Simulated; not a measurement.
Two structures of C2H10Si2, singlet, reached by relaxing down either side of one saddle point (PBE0-D4/def2-TZVP). Energies are electronic, without zero-point energy. Computed with an electronic-structure code (basis: def2-TZVPP and def2-QZVPP); correlated methods freeze the cores. Extrapolation: Hartree–Fock as exp(−7.88 √X), correlation as X^−2.97. First:

Si1  (-0.571, 0.221, 1.056)
C2  (0.171, -1.332, 0.293)
C3  (1.459, -1.079, -0.483)
H4  (1.297, -0.393, -1.319)
H5  (0.398, 0.827, 2.015)
H6  (-1.809, -0.116, 1.817)
Si7  (-1.108, 1.819, -0.570)
H8  (0.347, -2.049, 1.102)
H9  (-0.585, -1.787, -0.356)
H10  (1.868, -2.005, -0.894)
H11  (2.229, -0.636, 0.155)
H12  (0.107, 2.272, -1.302)
H13  (-2.056, 1.247, -1.567)
H14  (-1.746, 3.012, 0.051)
(Å)

Second:

```
14
angstrom
Si -0.0964 1.1740 1.4804
C 0.2899 -1.9509 -0.7147
C 1.4755 -1.4016 -0.5017
H 1.3618 1.4068 1.2992
H -0.2923 -0.1596 2.1068
H -0.6165 2.2065 2.4194
Si -1.2200 1.3260 -0.5731
H -0.2274 -2.5068 0.0600
H -0.2117 -1.8691 -1.6730
H 1.9923 -0.8445 -1.2759
H 1.9791 -1.4872 0.4553
H -0.2740 1.2354 -1.7159
H -2.2286 0.2400 -0.7014
H -1.9317 2.6310 -0.6653
```

**Question.** Which bonds change from the first to the second?

**Answer.** C₂H₁₀Si₂ (CC[SiH2][SiH3]) → Si₂H₆ ([SiH3][SiH3]) + C₂H₄ (C=C); bonds formed: Si1–H4; bonds broken: Si1–C2, C3–H4.

**Question.** Give the saddle point's structure and its height above each. (To be estimated.)

**Answer.** Computed: 3.541 eV above the first and 2.214 eV above the second (CCSD(T) at an estimated basis limit (MP2 extrapolated from triple and quadruple zeta, plus CCSD(T) − MP2 in triple zeta)).
```csv
atom,x (Å),y (Å),z (Å)
Si1,-0.1973,0.3670,1.1485
C2,0.1056,-1.4380,-0.1137
C3,1.3668,-0.8429,-0.2354
H4,1.2670,0.5902,0.4882
H5,0.4390,-0.5138,2.1691
H6,-1.0586,1.1721,2.1267
Si7,-1.1200,1.3086,-0.7897
H8,-0.0358,-2.2557,0.5807
H9,-0.5657,-1.4333,-0.9644
H10,1.6540,-0.3748,-1.1708
H11,2.1800,-1.1583,0.4085
H12,-0.3356,0.9699,-2.0122
H13,-2.5146,0.8179,-0.9849
H14,-1.1849,2.7909,-0.6505
```

T1 diagnostic: at most 0.017.

Labels in which every atom is bracketed show which atoms are joined, not bond orders.

For scale, one of the runs: CCSD(T)/def2-TZVPP, 286 basis functions, launched by `dft run in.yaml --threads 8 --pin off --events-out ev --progress --plain --max-ram 19148MiB`. Time: 48 s of wall clock on 8 CPU threads of an Intel Xeon Platinum 8488C; the host was shared. Peak host memory: 8.2 GiB.
